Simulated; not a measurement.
The rhenium ion Re+, configuration [Kr] 4d10 4f14 5s2 5p4 5d5 6s1 6p2 (not the ground configuration).

All-electron calculation, scalar-relativistic Kohn-Sham, PBEsol, spin-polarised, spherical densities, finite nucleus; open shells are filled with parallel spins first (spin-orbit coupling, left out, can overturn this in heavy ions); Fermi nuclear charge, rms radius 5.3698 fm. Program: a radial shooting solver on a logarithmic mesh with Libxc functionals.

Energy parts (eV):
part                       energy
total                  -453909.62
kinetic                 501371.10
electron-nucleus      -1122070.63
Hartree                 175635.50
exchange-correlation     -8845.59

Orbitals (lengths in bohr, moments of r in powers of bohr; r(max) is where P^2 peaks; r(90%) holds 90 % of the orbital's charge):
orbital  occ.  eigenvalue (eV)   r(max)  r(90%)   <1/r>       <r^4>
1s up       1        -71633.52  0.01125  0.0329   88.69   5.464e-07
1s down     1        -71633.24  0.01125  0.0329   88.69   5.464e-07
2s up       1        -12439.42  0.06455   0.118   20.75  0.00008176
2s down     1        -12438.95  0.06455   0.118   20.75  0.00008176
2p up       3        -10862.99  0.05303   0.111   18.75  0.00006455
2p down     3        -10862.50  0.05303   0.111   18.75  0.00006455
3s up       1        -2896.423   0.1820   0.290   7.688    0.002996
3s down     1        -2896.139   0.1821   0.290   7.688    0.002996
3p up       3        -2431.369   0.1804   0.296   7.084    0.003234
3p down     3        -2431.048   0.1804   0.296   7.084    0.003233
3d up       5        -1903.054   0.1468   0.278   6.690    0.002495
3d down     5        -1902.639   0.1469   0.278   6.690    0.002495
4s up       1        -621.5726   0.4127   0.633   3.274     0.06976
4s down     1        -620.9525   0.4127   0.633   3.273     0.06965
4p up       3        -468.9718   0.4331   0.681   2.971     0.09309
4p down     3        -468.3360   0.4332   0.681   2.971     0.09268
4d up       5        -277.3060   0.4433   0.750   2.647      0.1353
4d down     5        -276.5209   0.4434   0.747   2.650      0.1335
5s up       1        -107.4030   0.9355    1.47   1.306       2.018
5s down     1        -102.3717   0.9278    1.45   1.323       1.952
5p up       3         -68.3632    1.052    1.71   1.115       3.685
4f up       7         -64.4863   0.4167   0.952   2.164      0.3859
4f down     7         -63.1136   0.4161   0.932   2.184      0.3512
5p down     1         -62.5573    1.042    1.70   1.129       3.611
5d up       5         -23.2834    1.335    2.45  0.7998       15.53
6s up       1         -18.1554    2.279    3.67  0.5015       78.19
5d down     0         -17.0795    1.328    2.49  0.7950       16.68
6p up       2         -10.5462    2.821    4.66  0.3942       203.5
7s up       0          -4.4292    5.626    8.69  0.2074        2478
6d up       0          -3.4222    4.678    8.29  0.2277        1995

The highest occupied level is 6p up at -10.546 eV. The configuration is held as typed, so some empty levels lie below it. The electron density at the nucleus is 1.647e+06 e/bohr^3 (large components only). Summed over all electrons, <r^2> = 65.57 bohr^2, which gives a Langevin (diamagnetic) susceptibility term of -51.9 x 10^-6 cm^3/mol. Spin moment in Bohr magnetons: 10.

Time and hardware: the calculation behind this took 0.4 s on one thread (processor not recorded).
